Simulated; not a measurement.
Isoelectronic series with 10 electrons, each ion in its NIST ground configuration. Calculated with a radial shooting solver on a logarithmic mesh with Libxc functionals: scalar-relativistic Kohn-Sham, r2SCAN, spin-unpolarised, spherical densities, finite nucleus; meta-GGA in the generalised Kohn-Sham scheme; Fermi nuclear charge, rms radius of each element as measured or else 0.836 A^(1/3) + 0.57 fm. Total energies (hartree) and orbital eigenvalues (eV):

| ion | configuration | E (hartree) | 2p | 2s | 1s |
|---|---|---|---|---|---|
| Ne | [Ne] | -129.08272 | -13.9680 | -38.3875 | -837.8249 |
| Ar8+ | [Ne] | -508.22593 | -398.4757 | -466.9036 | -3310.920 |
| Fe16+ | [Ne] | -1148.90432 | -1225.456 | -1345.106 | -7572.190 |
| Se24+ | [Ne] | -2057.12788 | -2496.971 | -2683.272 | -13665.45 |
| Mo32+ | [Ne] | -3241.91167 | -4220.493 | -4501.980 | -21661.58 |
| Sn40+ | [Ne] | -4715.56550 | -6406.467 | -6830.623 | -31659.26 |
| Ce48+ | [Ne] | -6494.3557 | -9068.176 | -9709.287 | -43791.12 |
| Dy56+ | [Ne] | -8599.4634 | -12221.84 | -13191.82 | -58232.79 |
| W64+ | [Ne] | -11058.6669 | -15886.80 | -17350.95 | -75219.37 |
| Pb72+ | [Ne] | -13908.4327 | -20085.77 | -22285.51 | -95065.00 |
| Th80+ | [Ne] | -17197.1174 | -24845.14 | -28131.74 | -118192.9 |
| Cf88+ | [Ne] | -20992.7573 | -30195.36 | -35086.97 | -145213.3 |
| Sg96+ | [Ne] | -25389.0565 | -36171.51 | -43436.35 | -176974.2 |

Time and hardware: 13 timed runs behind this needed 0.03 to 0.04 s of wall time each (median 0.04 s), on one thread (processor not recorded).
